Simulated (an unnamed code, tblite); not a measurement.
Spin states of Ru(C5H4NH2)2 (C₁₀H₁₂N₂Ru), formally d⁶, each relaxed with PBE-D4/def2-SVP in the unnamed code. Electronic energies in the gas phase.

In the def2 sets Ru takes a core potential, while STO-3G treats all electrons; there is no spin–orbit coupling. The xTB rows come from tblite. Correlated methods freeze 12 core orbitals; core or outer-core shells of Ru are correlated, in sets that lack core-valence functions.

Singlet geometry (C2h within 0.1 Å):

| atom | x (Å) | y (Å) | z (Å) |
| --- | --- | --- | --- |
| Ru1 | 0.0003 | 0.0000 | 0.0007 |
| C2 | -1.0645 | -1.9389 | 0.3242 |
| N3 | -0.5947 | -3.2173 | 0.0045 |
| C4 | -0.8614 | -1.2420 | 1.5731 |
| C5 | -1.5640 | 0.0217 | 1.5057 |
| C6 | -2.1572 | 0.1301 | 0.2019 |
| C7 | -1.8234 | -1.0663 | -0.5414 |
| H8 | -1.1498 | -3.6927 | -0.7096 |
| H9 | -0.4582 | -3.8206 | 0.8177 |
| H10 | -0.3248 | -1.6395 | 2.4441 |
| H11 | -1.6381 | 0.7595 | 2.3142 |
| H12 | -2.7661 | 0.9655 | -0.1651 |
| H13 | -2.1475 | -1.3067 | -1.5620 |
| C14 | 1.0639 | 1.9391 | -0.3257 |
| N15 | 0.5930 | 3.2178 | -0.0089 |
| C16 | 1.8227 | 1.0689 | 0.5424 |
| C17 | 2.1581 | -0.1288 | -0.1981 |
| C18 | 1.5660 | -0.0238 | -1.5026 |
| C19 | 0.8623 | 1.2393 | -1.5733 |
| H20 | 0.4541 | 3.8185 | -0.8237 |
| H21 | 1.1488 | 3.6961 | 0.7026 |
| H22 | 2.1457 | 1.3118 | 1.5628 |
| H23 | 2.7673 | -0.9629 | 0.1713 |
| H24 | 1.6413 | -0.7632 | -2.3093 |
| H25 | 0.3263 | 1.6346 | -2.4456 |

Triplet geometry:

```xyz
25

Ru    0.135    0.437   -0.069
C    -1.106   -1.011   -1.797
N    -1.885   -2.122   -1.537
C    -1.532    0.366   -1.547
C    -0.446    1.227   -1.957
C     0.697    0.388   -2.230
C     0.240   -0.996   -2.227
H    -1.554   -3.005   -1.928
H    -2.894   -1.995   -1.623
H    -2.567    0.672   -1.346
H    -0.495    2.320   -2.057
H     1.660    0.730   -2.630
H     0.869   -1.880   -2.397
C     0.810    1.049    2.184
N     0.953    2.355    2.618
C    -0.414    0.305    2.140
C    -0.126   -1.000    1.558
C     1.254   -1.015    1.168
C     1.802    0.300    1.452
H     1.902    2.657    2.839
H     0.252    2.690    3.280
H    -1.369    0.614    2.584
H    -0.837   -1.833    1.483
H     1.808   -1.859    0.738
H     2.845    0.608    1.300
```

Only these spin states were relaxed. A quintet, which d6 allows, wasn't run and may lie lower.

Second-order perturbation terms are unreliable where d shells bring near-degenerate states, and here MP2/def2-SVP lies more than 0.4 eV from the median of the functionals without such a term.

```json
{"level": "GFN1-xTB", "triplet − singlet (kcal/mol)": "43.9", "lowest of these": "singlet", "remarks": "–"}
{"level": "GFN2-xTB", "triplet − singlet (kcal/mol)": "36.4", "lowest of these": "singlet", "remarks": "–"}
{"level": "HF/STO-3G", "triplet − singlet (kcal/mol)": "17.5", "lowest of these": "singlet", "remarks": "spin-contaminated (⟨S²⟩ 2.15) (triplet)"}
{"level": "HF/def2-SVP", "triplet − singlet (kcal/mol)": "33.5", "lowest of these": "singlet", "remarks": "test for broken spin undecided (singlet)"}
{"level": "PBE-D4/def2-SVP", "triplet − singlet (kcal/mol)": "52.8", "lowest of these": "singlet", "remarks": "–"}
{"level": "PBE0-D4/def2-SVP", "triplet − singlet (kcal/mol)": "53.9", "lowest of these": "singlet", "remarks": "–"}
{"level": "MP2/def2-SVP", "triplet − singlet (kcal/mol)": "74.0", "lowest of these": "singlet", "remarks": "test for broken spin undecided (singlet)"}
```

| state | donor atoms | mean metal–ligand distance (Å) | range (Å) | Mulliken spin on the metal (PBE0) |
| --- | --- | --- | --- | --- |
| singlet | 10 | 2.188 | 2.17–2.24 | 0 |
| triplet | 10 | 2.312 | 2.13–2.59 | 1.48 |

⟨S²⟩ at PBE0-D4/def2-TZVP: singlet 0.00 (pure 0.00).

The xTB methods have no spin-polarisation term.

Run times (inputs of 25 atoms), wall time, on Arm Neoverse V2: PBE-D4/def2-SVP single point in the unnamed code (2 runs), 7 to 13 s each on 4 threads; MP2/def2-SVP single point in the unnamed code (2 runs), 12 to 33 s each on 4 threads; PBE0-D4/def2-SVP single point in the unnamed code (2 runs), 12 to 33 s each on 4 threads; PBE-D4/def2-SVP relaxation in the unnamed code (2 runs), 32 s to 4.6 min each on 4 threads. The times give a sense of scale, and aren't a controlled comparison. The hosts were shared with other jobs. The unnamed code was a development build.
